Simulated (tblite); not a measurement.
Start geometry of `[CH2][C@@H](F)/C(C#N)=C/CF` [radical] from a force field or distance geometry (Å):
```
atom  x, y, z in Å
C1     2.1095    0.7933   -0.6599
C2     1.5505   -0.2205    0.2708
F3     2.0692    0.0014    1.5487
C4     0.0747   -0.2634    0.3321
C5    -0.5053   -1.2483    1.2465
N6    -0.9750   -2.0223    1.9759
C7    -0.7185    0.5031   -0.3577
C8    -2.1785    0.3399   -0.1812
F9    -2.7074   -0.0056   -1.4286
H10    1.5602    0.7355   -1.6024
H11    3.1767    0.5576   -0.8234
H12    1.8650   -1.2729   -0.0068
H13   -0.3482    1.2319   -1.0160
H14   -2.3949   -0.4465    0.5575
H15   -2.5824    1.3249    0.1226
```

What comes out of this run: GFN2-xTB geometry optimisation, gas phase (tblite)?

```
atom  x, y, z in Å
C1     2.1688   -0.3565   -0.8297
C2     1.6118    0.0792    0.4560
F3     1.8220    1.4199    0.6747
C4     0.1071   -0.1897    0.3630
C5    -0.2677   -1.5344    0.5660
N6    -0.5592   -2.6291    0.7430
C7    -0.7784    0.7629    0.0529
C8    -2.2445    0.5292   -0.0893
F9    -2.8029    1.4994   -0.8784
H10    2.3299   -1.4001   -1.0075
H11    2.2384    0.3468   -1.6355
H12    2.0367   -0.4556    1.3175
H13   -0.4506    1.7831   -0.0899
H14   -2.4689   -0.4391   -0.5506
H15   -2.7470    0.5919    0.8860
```

The energy falls by 83.3 kJ/mol over 204 L-BFGS steps, the largest force on an atom goes from 2.75 to 0.010 eV/Å, and the atoms move by 1.226 Å rms after alignment. Among the bonds, C2–C4 and C4–C5 change most and about equally (-0.053 to +0.054 Å). Bonds longer at the end by more than 0.005 Å: 4 of 14; shorter: 9. Among the angles that change most is C2–C1–H11, from 108.1° to 119.2°. Among the dihedrals that turn most is H11–C1–C2–C4, from -165° to 90°. Rotational constants go from 2306, 1096, 790.5 to 1946, 1111, 793.6 MHz. The orientation of the end geometry is arbitrary; only internal coordinates are fixed.

On one thread, Arm Neoverse V2 (aarch64) (shared host), this took 1.1 s of wall time.

Its GFN2-xTB frequencies are all real (lowest 30 cm⁻¹). 3 starts were optimised and ended at 0.00, 0.01 and 1.27 kcal/mol (GFN2-xTB); the lowest of these is shown.

One conformer stands for the species.

All values are computed, not measured.
